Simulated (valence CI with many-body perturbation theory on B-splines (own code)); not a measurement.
# No XCVI: calculated level list

Level of theory: relativistic CI+MBPT: five valence electrons over a frozen Dirac-Fock core [He], radial functions for each j: 9 s, 9 p, 8 d, 6 f, 3 g, 1 h, with the one-electron correlation potential Σ1, the two-electron term Σ2, the three-electron term Σ3, Breit, model QED; selected CI, second order for the rest (own B-spline code, finite nucleus).

The last digits are not significant, and no measured levels were compared; by estimate large intervals hold to a few tenths of a per cent, small ones and those within an open d or f shell to about a per cent. Among the levels kept, up to 1500 cm⁻¹ of a level comes from second order outside the variational space, and about a tenth of that is noise between levels of different J, which matters for small intervals.

Levels 46 to 79 of 79, with energies above the lowest level, (2s^2 2p1/2^2 2p3/2) J=3/2. "Leading %" is the weight of the configuration and term that name the level; weights of strongly mixed levels are sums over their largest components and can fall short. In the jj column 3d3/2^4 stands for four electrons in 3d with j = 3/2. Lifetimes count E1, E2, E3, M1 and M2 decay at the calculated energies, and are blank where another channel may lead or the interval is too uncertain; long ones can be off by a factor of two.

```csv
No.,Configuration,Term,J,E (× 10³ cm⁻¹),Leading %,Second component,Lifetime,g,Leading jj
46,2s2 2p2 3p,4S°,3/2,203240,36,29 % 2s2 2p2 3p 2D°,17.0 fs,1.415,2s^2 2p1/2 2p3/2 3p3/2 (100 %)
47,2s2 2p2 3p,2D°,5/2,203290,64,13 % 2s2 2p2 3p 2F°,7.43 fs,1.119,2s^2 2p1/2 2p3/2 3p3/2 (93 %)
48,2s2 2p2 4f,2F°,5/2,203350,38,27 % 2s2 2p2 4f 4G°,865 as,0.860,2s^2 2p1/2^2 4f5/2 (93 %)
49,2s2 2p2 3p,2P°,1/2,203620,88,8 % 2s2 2p2 3p 4D°,12.4 fs,0.554,2s^2 2p1/2 2p3/2 3p3/2 (100 %)
50,2s2 2p2 4f,2F°,7/2,204030,38,17 % 2s2 2p2 4f 2G°,836 as,1.128,2s^2 2p1/2^2 4f7/2 (100 %)
51,2s2 2p2 3d,4F,5/2,204060,49,41 % 2s2 2p2 3d 2F,1.40 fs,0.920,2s^2 2p1/2 2p3/2 3d3/2 (100 %)
52,2s2 2p2 3d,4F,3/2,204080,43,25 % 2s2 2p2 3d 2P,428 as,0.910,2s^2 2p1/2 2p3/2 3d3/2 (100 %)
53,2s2 2p2 3d,2G,7/2,204180,58,25 % 2s2 2p2 3d 2F,3.37 fs,0.956,2s^2 2p1/2 2p3/2 3d3/2 (100 %)
54,2s2 2p2 3d,4D,1/2,204190,76,16 % 2s2 2p2 3d 2P,671 as,0.309,2s^2 2p1/2 2p3/2 3d3/2 (100 %)
55,2s2 2p2 3d,2D,5/2,204350,38,27 % 2s2 2p2 3d 2F,111 as,1.089,2s^2 2p1/2 2p3/2 3d3/2 (99 %)
56,2s2 2p2 3d,2D,3/2,204380,48,19 % 2s2 2p2 3d 2P,124 as,1.058,2s^2 2p1/2 2p3/2 3d3/2 (100 %)
57,2s2 2p2 3d,2P,1/2,204520,40,28 % 2s2 2p2 3d 4P,121 as,1.430,2s^2 2p1/2 2p3/2 3d3/2 (100 %)
58,2s 2p3 3p,4D,7/2,207070,47,21 % 2s 2p3 3p 6P,18.0 fs,1.367,2s 2p1/2^2 2p3/2 3p3/2 (91 %)
59,2s 2p3 3p,2P,3/2,207240,32,27 % 2s 2p3 3p 4P,1.10 fs,1.448,2s 2p1/2^2 2p3/2 3p3/2 (97 %)
60,2s 2p3 3p,4P,5/2,207460,38,19 % 2s 2p3 3p 2D,837 as,1.366,2s 2p1/2^2 2p3/2 3p3/2 (94 %)
61,2s2 2p2 3d,4D,7/2,207500,43,36 % 2s2 2p2 3d 4F,7.72 fs,1.283,2s^2 2p1/2 2p3/2 3d5/2 (92 %)
62,2s 2p3 3p,2P,1/2,207560,42,21 % 2s 2p3 3p 4P,713 as,1.298,2s 2p1/2^2 2p3/2 3p3/2 (100 %)
63,2s2 2p2 3d,2G,9/2,207580,66,34 % 2s2 2p2 3d 4F,433 fs,1.135,2s^2 2p1/2 2p3/2 3d5/2 (100 %)
64,2s2 2p2 3d,2P,3/2,207660,44,22 % 2s2 2p2 3d 4P,248 as,1.297,2s^2 2p1/2 2p3/2 3d5/2 (96 %)
65,2s2 2p2 3d,2F,5/2,207670,43,19 % 2s2 2p2 3d 2D,219 as,1.077,2s^2 2p1/2 2p3/2 3d5/2 (100 %)
66,2s2 2p2 3d,2D,5/2,207830,42,35 % 2s2 2p2 3d 4P,125 as,1.262,2s^2 2p1/2 2p3/2 3d5/2 (91 %)
67,2s2 2p2 3d,2F,7/2,207880,72,14 % 2s2 2p2 3d 4F,112 as,1.105,2s^2 2p1/2 2p3/2 3d5/2 (100 %)
68,2s2 2p2 3d,2D,3/2,208020,58,25 % 2s2 2p2 3d 2P,164 as,0.929,2s^2 2p1/2 2p3/2 3d5/2 (99 %)
69,2s2 2p2 3d,2P,1/2,208040,52,38 % 2s2 2p2 3d 2S,166 as,1.295,2s^2 2p1/2 2p3/2 3d5/2 (96 %)
70,2s 2p3 3d,4D°,5/2,208340,29,15 % 2s 2p3 3d 6D°,1.41 fs,1.187,2s 2p1/2^2 2p3/2 3d3/2 (100 %)
71,2s 2p3 3p,2D,5/2,208370,34,21 % 2s 2p3 3p 4P,789 as,1.240,2s 2p1/2^2 2p3/2 3p3/2 (97 %)
72,2s 2p3 3d,2F°,7/2,208420,29,21 % 2s 2p3 3d 4F°,2.90 fs,1.155,2s 2p1/2^2 2p3/2 3d3/2 (100 %)
73,2s 2p3 3d,4D°,3/2,208420,30,20 % 2s 2p3 3d 6D°,732 as,1.280,2s 2p1/2^2 2p3/2 3d3/2 (100 %)
74,2s 2p3 3d,4P°,1/2,208520,47,23 % 2s 2p3 3d 6D°,1.49 fs,2.067,2s 2p1/2^2 2p3/2 3d3/2 (100 %)
75,2s 2p3 3p,2P,3/2,208600,39,22 % 2s 2p3 3p 2D,983 as,1.209,2s 2p1/2^2 2p3/2 3p3/2 (98 %)
76,2s 2p3 3p,4P,1/2,208670,34,26 % 2s 2p3 3p 2P,1.50 fs,1.685,2s 2p1/2^2 2p3/2 3p3/2 (96 %)
77,2s 2p3 3d,2D°,3/2,209510,41,21 % 2s 2p3 3d 4F°,741 as,0.875,2s 2p1/2^2 2p3/2 3d3/2 (100 %)
78,2s 2p3 3d,2F°,5/2,209540,38,20 % 2s 2p3 3d 4G°,1.17 fs,0.901,2s 2p1/2^2 2p3/2 3d3/2 (100 %)
79,2s 2p3 3d,4D°,1/2,209670,44,32 % 2s 2p3 3d 2P°,672 as,0.593,2s 2p1/2^2 2p3/2 3d3/2 (100 %)
```

The run behind this needed 2.4 min on one thread of Arm Neoverse V2. The host was shared, so the time is rough.
